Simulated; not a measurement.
Polarisability of the thorium ion Th+, [Rn] 6d1 7s2, at imaginary frequency. Calculated with a radial shooting solver on a logarithmic mesh with Libxc functionals: scalar-relativistic Kohn-Sham, LDA (Slater exchange, VWN5 correlation), spin-polarised, spherical densities, finite nucleus; open shells are filled with parallel spins first (spin-orbit coupling, left out, can overturn this in heavy ions); Fermi nuclear charge, rms radius 5.7848 fm. Response by self-consistent Sternheimer equations with the Hartree and adiabatic LDA kernel, the relativistic mass of each level held fixed and spin-orbit coupling left out.

w (hartree),alpha1(iw) (bohr^3)
0.00266,81.88
0.0143,81.49
0.0360,79.35
0.0697,73.19
0.118,61.52
0.186,46.31
0.280,31.96
0.413,21.10
0.605,13.67
0.892,8.612
1.35,5.117
2.12,2.774
3.59,1.319
6.94,0.4874
17.5,0.1105

Static values: alpha1 = 81.90 bohr^3 (12.14 angstrom^3; uncoupled 136.6). C6 = 1158, triple-dipole C9 = 66310 atomic units. One-pole (London) frequency 4 C6 / (3 alpha1^2) = 0.230 hartree, against 0.364 for minus the highest occupied eigenvalue.

Run time: the run behind this needed 8.9 s of wall time on one thread (processor not recorded).
